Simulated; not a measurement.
Method: non-relativistic Kohn-Sham, PBE, spin-polarised, spherical densities, point nucleus; computed with a radial shooting solver on a logarithmic mesh with Libxc functionals. Response by self-consistent Sternheimer equations with the Hartree and adiabatic LDA kernel. For heavy and open-shell atoms this level of theory can miss by tens of per cent. Estimate the static dipole polarisabilities of Rn6+ ([Hg]) and Bi3+ ([Hg]) and the C6 coefficients of the three pairs.

Answer. alpha = 6.951 and 14.18 bohr^3; C6 = 29.39 (Rn6+-Rn6+), 48.78 (Rn6+-Bi3+), 82.93 (Bi3+-Bi3+) hartree bohr^6.

Run times: of two timed runs behind this, the shorter needed 1.9 s of wall time and the longer 2 s, on one thread (processor not recorded).
